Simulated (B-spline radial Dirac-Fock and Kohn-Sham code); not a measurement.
Subshell cross sections of Pa³⁺, photon energy 1000 eV

System: the Pa³⁺ ion in the configuration 1s2 2s2 2p6 3s2 3p6 3d10 4s2 4p6 4d10 4f14 5s2 5p6 5d10 5f2 6s2 6p6.

Input of the calculation (task.json; shells as n, l, electrons):

```json
{"items": [{
  "Z": 91,
  "q": 3,
  "cfg": [[1, 0, 2], [2, 0, 2], [2, 1, 6], [3, 0, 2], [3, 1, 6], [3, 2, 10], [4, 0, 2], [4, 1, 6], [4, 2, 10], [4, 3, 14], [5, 0, 2], [5, 1, 6], [5, 2, 10], [5, 3, 2], [6, 0, 2], [6, 1, 6]],
  "A": 231,
  "rrms": 5.6995,
  "do": ["binding", "quiet", "photo", "scan"],
  "hv": [40.81, 80, 400, 413.0, 1000, 1070.0, 2160.0, 6140.0, 13000.0, 17479.3, 30000, 41000.0, 100000, 120000.0, 134000.0, 200000]
}]}
```

Command: `python xray_run.py task.json out`

The computed values come from an atomic code on a B-spline grid: the independent-particle Dirac-Slater model, thresholds from Dirac-Fock. The asymmetry parameter β is from the dipole term alone. Kinetic energies are from the vacuum level. Open shells are spread statistically over j, without multiplet splitting.

```tsv
subshell	electrons	binding (eV)	kinetic (eV)	σ (kb)	β
4d3/2	4	780.6	219.4	214	-0.17
4d5/2	6	740.6	259.4	350	0.23
4f5/2	6	396.5	603.5	731	0.70
4f7/2	8	386.6	613.4	?	?
5s	2	341.5	658.5	17.5	1.56
5p1/2	2	276.9	723.1	13.8	1.01
5p3/2	4	227.0	773.0	52.8	1.07
5d3/2	4	129.3	870.7	52.2	0.78
5d5/2	6	121.8	878.2	79.7	1.08
5f5/2	0.86	28.54	971.5	7.30	0.95
5f7/2	1.14	27.92	972.1	9.30	0.97
6s	2	76.21	923.8	4.12	1.63
6p1/2	2	55.44	944.6	2.91	1.20
6p3/2	4	46.58	953.4	9.73	1.18
```

Problem. What are σ and β for 4f7/2?

Solution. σ = 947 kb, the largest of all subshells and 38 % of the total, and β = 0.74.
